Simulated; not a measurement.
Input (PBE0/def2-TZVPD):

Input:
```yaml
crystal:
  periodic: [false, false, false]
  atoms:
    - {symbol: C, position_ang: [2.37448486, -0.15503222, 0.29547570]}
    - {symbol: C, position_ang: [1.01288533, -0.26398422, 0.20053783]}
    - {symbol: C, position_ang: [0.06029789, 0.67171240, -0.24689672]}
    - {symbol: C, position_ang: [-1.33713357, 0.45997030, -0.30670933]}
    - {symbol: C, position_ang: [-2.12531577, -0.61491495, 0.01931057]}
    - {symbol: H, position_ang: [2.98093580, -0.97328610, 0.66412678]}
    - {symbol: H, position_ang: [2.89600473, 0.75290023, 0.00569068]}
    - {symbol: H, position_ang: [0.59759750, -1.22179676, 0.51971173]}
    - {symbol: H, position_ang: [0.42439930, 1.64258659, -0.57609986]}
    - {symbol: H, position_ang: [-1.88989010, 1.32306638, -0.68688310]}
    - {symbol: H, position_ang: [-3.20024188, -0.56775277, -0.10578297]}
    - {symbol: H, position_ang: [-1.72011772, -1.54222548, 0.40892849]}
basis:
  gaussian:
    orbitals: def2-TZVPD
hamiltonian:
  xc: {name: PBE0}
total_charge: -1
output: {forces: true}
```

Output:

```
Functional definition: PBE0
integrals: 0.14 GiB planned
1227 factors; their error is unknown
mean field: 1.55 GiB planned
mean field evaluation 1: about -5286.7857 eV, gradient 5.1e1 eV
mean field evaluation 2: about -5283.7283 eV, gradient 5.9e1 eV
mean field evaluation 4: about -5293.2244 eV, gradient 2.7e0 eV
mean field evaluation 8: about -5293.2435 eV, gradient 7.2e-2 eV
mean field evaluation 16: about -5293.2289 eV, gradient 3.8e-4 eV
mean field -5293.22885680 eV, -194.5225726080 hartree, gradient 2.5e-5 eV, S^2 0.000000; 0 other end points of the search recorded, 0 dependent functions left out
the calculation of the forces begins
reference -5293.22889364 eV, -194.5225739620 hartree; 19, 19 occupied and 229, 229 virtual orbitals, 1227 factors
Total energy: -5293.22889364 eV, -194.5225739620 hartree
Atom 0 at     2.374485    -0.155032     0.295476 Å, force    -0.158733     0.003038    -0.016994 eV/Å
Atom 1 at     1.012885    -0.263984     0.200538 Å, force     0.056717     0.082489    -0.025396 eV/Å
Atom 2 at     0.060298     0.671712    -0.246897 Å, force    -0.036729    -0.075224     0.024656 eV/Å
Atom 3 at    -1.337134     0.459970    -0.306709 Å, force     0.057641    -0.096109     0.041943 eV/Å
Atom 4 at    -2.125316    -0.614915     0.019311 Å, force     0.097662     0.107154    -0.030594 eV/Å
Atom 5 at     2.980936    -0.973286     0.664127 Å, force     0.016599    -0.049115     0.020151 eV/Å
Atom 6 at     2.896005     0.752900     0.005691 Å, force     0.020147     0.044974    -0.014922 eV/Å
Atom 7 at     0.597598    -1.221797     0.519712 Å, force    -0.014828    -0.048265     0.016693 eV/Å
Atom 8 at     0.424399     1.642587    -0.576100 Å, force     0.005866     0.041211    -0.014931 eV/Å
Atom 9 at    -1.889890     1.323066    -0.686883 Å, force    -0.017416     0.025486    -0.011335 eV/Å
Atom 10 at    -3.200242    -0.567753    -0.105783 Å, force    -0.051619     0.017735    -0.011832 eV/Å
Atom 11 at    -1.720118    -1.542225     0.408928 Å, force     0.024692    -0.053373     0.022562 eV/Å
Dipole moment:    -0.009473     0.069267    -0.027027 e Å
```
